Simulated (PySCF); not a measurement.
Dipole response of Po⁺ (polonium, charge +1)

[Xe] 4f14 5d10 6s2 6p3, high-spin 4S determinant. Computed with PySCF 2.14 in aug-cc-pwCVTZ-PP with ECP60MDF (8s7p6d4f1g, 96 functions), with scalar relativity through the core potential. Coupled (time-dependent) response in atomic units; α is the mean over directions.

| method | mean α (bohr³) | C₆ (like pair) | S(−4) |
| --- | --- | --- | --- |
| TPSS | 25.84 | 253.5 | 138.6 |
| PW91 | 25.95 | 252.0 | 144.8 |

S(−4) is the Cauchy moment in α(ω) = α(0) + S(−4) ω² + …

α(iu) at PW91:

| u (hartree) | α(iu) (bohr³) |
| --- | --- |
| 0 | 25.95 |
| 0.0500 | 25.60 |
| 0.100 | 24.60 |
| 0.200 | 21.44 |
| 0.300 | 17.93 |
| 0.500 | 12.34 |
| 0.750 | 8.252 |
| 1.00 | 5.984 |
| 1.50 | 3.711 |
| 2.00 | 2.602 |
| 3.00 | 1.519 |
| 5.00 | 0.7032 |

A single London oscillator, α(iu) = α/(1 + u²/ω²), gives C₆ = (3/4) ω α². Matching the computed C₆ needs ω = 4 × 252.0 / (3 × 25.95²) = 0.499 hartree.

For an ion, C₆ is the dispersion term alone; charge-induced terms of lower order in 1/R come first.

Energies and moments cover only the electrons outside the core potential. Spin-orbit coupling, which splits the p, d and f shells strongly at this Z, is absent. Spin-orbit coupling is strong in this species (close to jj coupling), so the high-spin LS determinant is a model state, not a physical level.
